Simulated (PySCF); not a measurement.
CHO, SMILES [C][OH+] (connectivity only; charge and spin as stated), charge +1, multiplicity 1. Heavy atoms are numbered as in [OH+:2][C:3]. Hydrogens are named by the atom that carries them.

Coordinates come from a PBE0-D3(BJ)/def2-TZVPD optimisation.

Calculation: PBE0/def2-TZVPD (PySCF).

Mulliken values depend strongly on the basis, most of all with diffuse functions as here. ESP charges are fitted to the potential on shells at 1.4 to 2.0 van der Waals radii. Atomic charges (e), one atom of each kind:

```tsv
atom	Mulliken	ESP fit	meta-Löwdin	IAO
H on O2	0.49	0.53	0.51	0.53
O2 (OH)	0.11	0.13	-0.05	-0.12
C3	0.40	0.34	0.55	0.59
```
